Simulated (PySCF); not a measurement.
Steps of a relaxation of Ce(HCS2)4

Ce(HCS2)4 (singlet; a saddle point, relaxed within its symmetry). PySCF 2.14.0, RKS TPSS, Ce lcecp-2-SVP with ECP46, S def2-SVP, C def2-SVP, H def2-SVP; non-relativistic Hamiltonian with scalar-relativistic core potentials where named; density fitting; no spin-orbit coupling. Origin of the start: template. Columns: position (Å) and force (eV/Å). Energies are counted from the last step; some of the 16 steps are shown. Forces carry noise of the integration grid, about 0.01 to 0.03 eV/Å.

Run from Python with OMP_NUM_THREADS=4. Where DIIS fails, smearing, a level shift and second-order steps follow.
It took 9.9 min on 4 threads of Arm Neoverse N1 (shared host), from the converged density of the start.

```xyz
17
step 0  E = 1.259 eV
Ce    0.0000    0.0000    0.0000     0.00    0.00    0.00
S     1.3792    0.3362    2.4222     1.03   -0.45    0.61
S     1.3792    2.4222    0.3362     1.03    0.61   -0.45
C     1.8411    1.8411    1.8411     0.30   -0.09   -0.09
H     2.4704    2.4704    2.4704     0.04    0.40    0.40
S    -1.3792   -0.3362    2.4222    -1.03    0.45    0.61
S    -1.3792   -2.4222    0.3362    -1.03   -0.61   -0.45
C    -1.8411   -1.8411    1.8411    -0.30    0.09   -0.09
H    -2.4704   -2.4704    2.4704    -0.04   -0.40    0.40
S     1.3792   -2.4222   -0.3362     1.03   -0.61    0.45
S     1.3792   -0.3362   -2.4222     1.03    0.45   -0.61
C     1.8411   -1.8411   -1.8411     0.30    0.09    0.09
H     2.4704   -2.4704   -2.4704     0.04   -0.40   -0.40
S    -1.3792    2.4222   -0.3362    -1.03    0.61    0.45
S    -1.3792    0.3362   -2.4222    -1.03   -0.45   -0.61
C    -1.8411    1.8411   -1.8411    -0.30   -0.09    0.09
H    -2.4704    2.4704   -2.4704    -0.04    0.40   -0.40
```

```xyz
17
step 5  E = 0.070 eV
Ce    0.0000    0.0000    0.0000     0.00    0.00    0.00
S     1.6490    0.2472    2.3845    -0.07   -0.09   -0.12
S     1.6490    2.3845    0.2472    -0.07   -0.12   -0.09
C     1.9965    1.7991    1.7991    -0.02   -0.03   -0.03
H     2.4717    2.5013    2.5013     0.09    0.04    0.04
S    -1.6490   -0.2472    2.3845     0.07    0.09   -0.12
S    -1.6490   -2.3845    0.2472     0.07    0.12   -0.09
C    -1.9965   -1.7991    1.7991     0.02    0.03   -0.03
H    -2.4717   -2.5013    2.5013    -0.09   -0.04    0.04
S     1.6490   -2.3845   -0.2472    -0.07    0.12    0.09
S     1.6490   -0.2472   -2.3845    -0.07    0.09    0.12
C     1.9965   -1.7991   -1.7991    -0.02    0.03    0.03
H     2.4717   -2.5013   -2.5013     0.09   -0.04   -0.04
S    -1.6490    2.3845   -0.2472     0.07   -0.12    0.09
S    -1.6490    0.2472   -2.3845     0.07   -0.09    0.12
C    -1.9965    1.7991   -1.7991     0.02   -0.03    0.03
H    -2.4717    2.5013   -2.5013    -0.09    0.04   -0.04
```

```xyz
17
step 10  E = 0.003 eV
Ce    0.0000    0.0000    0.0000     0.00    0.00    0.00
S     1.6843    0.1801    2.3241     0.02    0.04    0.00
S     1.6843    2.3241    0.1801     0.02    0.00    0.04
C     2.1243    1.6945    1.6945     0.01    0.00    0.00
H     2.7524    2.3369    2.3369    -0.01   -0.02   -0.02
S    -1.6843   -0.1801    2.3241    -0.02   -0.04    0.00
S    -1.6843   -2.3241    0.1801    -0.02    0.00    0.04
C    -2.1243   -1.6945    1.6945    -0.01    0.00    0.00
H    -2.7524   -2.3369    2.3369     0.01    0.02   -0.02
S     1.6843   -2.3241   -0.1801     0.02    0.00   -0.04
S     1.6843   -0.1801   -2.3241     0.02   -0.04    0.00
C     2.1243   -1.6945   -1.6945     0.01    0.00    0.00
H     2.7524   -2.3369   -2.3369    -0.01    0.02    0.02
S    -1.6843    2.3241   -0.1801    -0.02    0.00   -0.04
S    -1.6843    0.1801   -2.3241    -0.02    0.04    0.00
C    -2.1243    1.6945   -1.6945    -0.01    0.00    0.00
H    -2.7524    2.3369   -2.3369     0.01   -0.02    0.02
```

Q: Where does the relaxation end?

A: It converges at step 15 in D2d:
```xyz
17
step 15  E = 0
Ce    0.0000    0.0000    0.0000
S     1.6940    0.1819    2.3233
S     1.6940    2.3233    0.1819
C     2.1533    1.6856    1.6856
H     2.8082    2.3137    2.3137
S    -1.6940   -0.1819    2.3233
S    -1.6940   -2.3233    0.1819
C    -2.1533   -1.6856    1.6856
H    -2.8082   -2.3137    2.3137
S     1.6940   -2.3233   -0.1819
S     1.6940   -0.1819   -2.3233
C     2.1533   -1.6856   -1.6856
H     2.8082   -2.3137   -2.3137
S    -1.6940    2.3233   -0.1819
S    -1.6940    0.1819   -2.3233
C    -2.1533    1.6856   -1.6856
H    -2.8082    2.3137   -2.3137
```

Q: How did the contacts change?

A: 
| contact | start (Å) | end (Å) |
| --- | --- | --- |
| Ce1–S2 (HCS2) | 2.808 | 2.881 |
| Ce1–S6 (HCS2) | 2.808 | 2.881 |
| Ce1–S10 (HCS2) | 2.808 | 2.881 |
| Ce1–S14 (HCS2) | 2.808 | 2.881 |
